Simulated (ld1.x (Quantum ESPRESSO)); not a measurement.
**PBEsol RRKJ dataset for rhenium, scalar-relativistic all-electron reference.**

rhenium (Re), norm-conserving RRKJ (Kleinman–Bylander form), made with ld1.x (Quantum ESPRESSO) 7.5 (PBEsol, scalar-relativistic). Core [Kr] 4d10, reference 4f14 5s2 5p6 5d6 6s1 6p0. Waves: 5p (bound): rc 1.80 bohr; 5d (bound): rc 1.70 bohr; 4f (bound): rc 0.50 bohr; 5s (bound): rc 0.95 bohr. Local part: the s channel. Core correction: Bessel-smoothed model core inside 0.25 bohr. rho0 = 0.02.

Occupied shells without a wave of their own: 6s. They enter only through the test configuration that unscreens the potential, and ld1.x also counts them in the model core charge.

All-electron outer shells of the reference configuration (PBEsol, scalar-relativistic, ld1.x):

```tsv
shell	level (eV)	outermost node (bohr)	outermost maximum (bohr)
4p	-444.67	0.23	0.43
4d	-252.95	0.21	0.44
5s	-83.13	0.52	0.93
5p	-45.02	0.56	1.06
4f	-40.13	–	0.41
6s	-5.33	1.25	2.61
5d	-4.03	0.62	1.45
6p	-1.02	1.50	3.79
```

Q: Does the generator finish with these settings?

A: Yes, a potential is produced.

Q: Tests: 4f14 5s2 5p6 5d5 6s2 6p0; 4f14 5s2 5p6 5d5 6s1 6p0; 4f14 5s2 5p6 5d5 6s0 6p0; 4f14 5s2 5p6 5d5.5 6s1.5 6p0; 4f14 5s2 5p6 5d4 6s0 6p0; 4f14 5s2 5p6 5d6 6s0 6p0; 4f14 5s2 5p5 5d5 6s2 6p0. Which has the largest error in its energy relative to the reference configuration, and how large is it?

A: 4f14 5s2 5p6 5d4 6s0 6p0, with -688 meV (all-electron minus pseudo) on +51.84 eV.

A Bessel basis up to 400 Ry misses an occupied level by 2.02 Ry, so cutoffs and ghosts were not judged. ld1.x takes every shell without a wave as core, so the model core holds the 6s electrons as well and exchange and correlation see them twice. This cancels in the reference configuration, but the file is broken for other ones, and its errors say nothing about a proper core correction.

The run behind this took 2.4 s of wall time on one thread (processor not recorded).
